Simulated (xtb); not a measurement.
CH7ClOSi3, SMILES Cl[Si@@H]1OC[SiH2][SiH2]1. All values are semi-empirical tight-binding results from xtb (GFN2-xTB unless named), good for trends rather than for accurate numbers. Geometry: GFN2-xTB. The structure was generated by enumeration; whether it is a known compound was not checked. Other conformers were not sampled.

Optimised geometry:

```xyz
13

Cl     2.4227    -0.7306    -0.3308
Si     0.8024    -0.2806     0.8228
O     -0.4005    -1.3296     0.5203
C     -1.4613    -1.2241    -0.4066
Si    -2.0934     0.5893    -0.6636
Si    -0.2207     1.6983     0.1715
H      1.1347    -0.6944     2.1765
H     -1.1238    -1.6457    -1.3603
H     -2.2576    -1.8741    -0.0362
H     -3.3444     0.7228     0.0943
H     -2.4611     0.6803    -2.0815
H      0.5072     2.5093    -0.8132
H     -0.5063     2.6063     1.2912
```

Computed properties:
| Quantity | Result |
|---|---|
| orbital gap | 3.65 eV |
| dipole moment | 2.69 D |
| zero-point energy | 46.4 kcal/mol |
| G − E(el) at 298.15 K (modified RRHO) | 24.6 kcal/mol |
| static polarisability (D4 model) | 110.0 bohr³ |
| solvation energy, GFN2-xTB/ALPB(water) | -2.1 kcal/mol |
| solvation energy, GFN2-xTB/ALPB(toluene) | -3.9 kcal/mol |

Computed atomic charges and the Wiberg bond orders between heavy atoms:
charges (e) Cl1 -0.30, Si2 0.48, O3 -0.40, C4 -0.03, Si5 0.36, Si6 0.31, H7 -0.07, H8 0.01, H9 0.02, H10 -0.09, H11 -0.09, H12 -0.09, H13 -0.11. Bond orders Cl1–Si2 1.02, Si2–O3 1.18, O3–C4 0.98, C4–Si5 0.84, Si2–Si6 0.80, Si5–Si6 0.87.
